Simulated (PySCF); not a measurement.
CH7FOSi2. Atoms are numbered in the order given.

```xyz
12

Si    -0.7188    -0.7998     0.0417
C     -2.1040     0.2574     0.6717
F     -0.8186    -0.8494    -1.5804
O      0.7445    -0.1621     0.4404
Si     1.8270     1.0726     0.1963
H     -0.7584    -2.1989     0.5317
H     -2.0366     1.2735     0.2526
H     -3.0803    -0.1652     0.3888
H     -2.0673     0.3348     1.7693
H      1.1008     2.3627    -0.0129
H      2.6884     1.1830     1.4067
H      2.6737     0.7882    -0.9978
```
Charge 0, spin multiplicity 1.

Geometry: PBE0-D3(BJ)/def2-SVP. One conformer was computed; it need not be the lowest.

Calculation: PBE/def2-TZVP run with PySCF.

ESP charges are fitted to the potential on shells at 1.4 to 2.0 van der Waals radii. Atomic charges (e):

```
atom    IAO  Löwdin  Mulliken  meta-Löwdin     ESP fit
----  -----  ------  --------  -----------  ----------
Si1    1.37    0.02      0.56         1.22        0.86
C2    -0.78   -0.45     -0.48        -0.64  (withheld)
F3    -0.52    0.01     -0.30        -0.49       -0.31
O4    -0.85    0.02     -0.31        -0.79  (withheld)
Si5    0.82    0.14      0.25         0.69        0.32
H6    -0.16   -0.04     -0.05        -0.12  (withheld)
H7     0.17    0.14      0.14         0.14        0.21
H8     0.17    0.14      0.14         0.14        0.19
H9     0.17    0.14      0.14         0.14        0.19
H10   -0.14   -0.04     -0.04        -0.10  (withheld)
H11   -0.13   -0.04     -0.03        -0.09  (withheld)
H12   -0.13   -0.04     -0.03        -0.10  (withheld)
```

Q: Some entries are withheld; supply them. (An estimate is asked for; the answer gives what the named calculation found.)

A: 
- C2, ESP fit: -0.75
- O4, ESP fit: -0.39
- H6, ESP fit: -0.15
- H10, ESP fit: -0.06
- H11, ESP fit: -0.06
- H12, ESP fit: -0.05

Computed Mayer and Wiberg (Löwdin basis) orders of the bonds:
```
bond     Mayer  Wiberg
-------  -----  ------
Si1–C2    1.02    1.24
Si1–F3    1.13    1.70
Si1–O4    1.18    1.58
O4–Si5    1.16    1.59
Si1–H6    0.93    0.90
C2–H7     0.94    0.89
C2–H8     0.94    0.89
C2–H9     0.94    0.89
Si5–H10   0.93    0.96
Si5–H11   0.94    0.97
Si5–H12   0.94    0.97
```
